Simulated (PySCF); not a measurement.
# A fit for the 19F shielding

GIAO PBE0/pcSseg-1 on GFN2-xTB geometries (PySCF 2.14.0 with density-fitted response routines, gas phase, non-relativistic):

| SMILES | IAO charge (e) of F | σ(F) (ppm) |
| --- | --- | --- |
| O=C([SiH3])CCF | -0.324 | 414.6 |
| O=C([SiH3])/C=C\F | -0.246 | 277.6 |
| O=C1C=C(F)[SiH2]1 | -0.232 | 210.6 |
| O=C(/C=C/F)C[SiH3] | -0.244 | 278.0 |
| O=C([SiH3])C/C=C\F | -0.279 | 296.4 |
| CC[SiH2]C(=O)/C=C\F | -0.245 | 277.1 |

Q: Fit σ(F) as a line in the IAO charge of F. How well does it hold?

A: σ = -188.9 − 1839.3 x, with x in e; correlation -0.95, rms deviation 19.7 ppm, largest 27.9 ppm at `O=C([SiH3])C/C=C\F`. A charge says how many electrons sit at the atom, not how easily they circulate, so such a line holds only within like compounds.

Q: A further member, `O=C(/C=C/F)[SiH2]C[SiH3]`, has x = -0.244. What does the line predict, and what does the calculation give?

A: The line gives 259.9 ppm; the calculation 284.9 ppm, a difference of 25.0 ppm, within the usual scatter of the fit.

Run times: 7 timed runs behind this (PBE0/pcSseg-1 NMR shielding; inputs of 9 to 17 atoms) took 28 s to 1.9 min of wall time each (median 55 s), on one thread of Intel Xeon at 2.5 GHz. The hosts were shared, so the times are rough.
